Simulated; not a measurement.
Results at the PBE0-D4/def2-TZVP geometry: HOMO–LUMO gap (PBE0/def2-TZVPP) 5.37 eV; LUMO energy (PBE0/def2-TZVPP) -2.94 eV; LUMO energy (B3LYP/def2-TZVPP) -3.21 eV.

Q: Which molecule gave them?
A. `C[N](C)[InH2]`
B. `[Cl][In]([Cl])[I]`
C. `C[O][In]([F])[SH]`
D. `C[CH2][In]([NH2])[SH]`

A: B. The others give `C[O][In]([F])[SH]`: 5.72, -2.14, -2.47; `C[N](C)[InH2]`: 4.74, -1.21, -1.46; `C[CH2][In]([NH2])[SH]`: 6.18, -0.68, -0.96.

B3LYP here is the variant with VWN-RPA as its local correlation; programs differ in this.

Wall times of runs on species here: PBE0-D4/def2-TZVP vibrational analysis (3 runs), 71 s to 2.3 min each. They ran on 4 threads of Arm Neoverse V1 or Intel Xeon at 2.8 GHz (where recorded). Some shared hosts; development build.
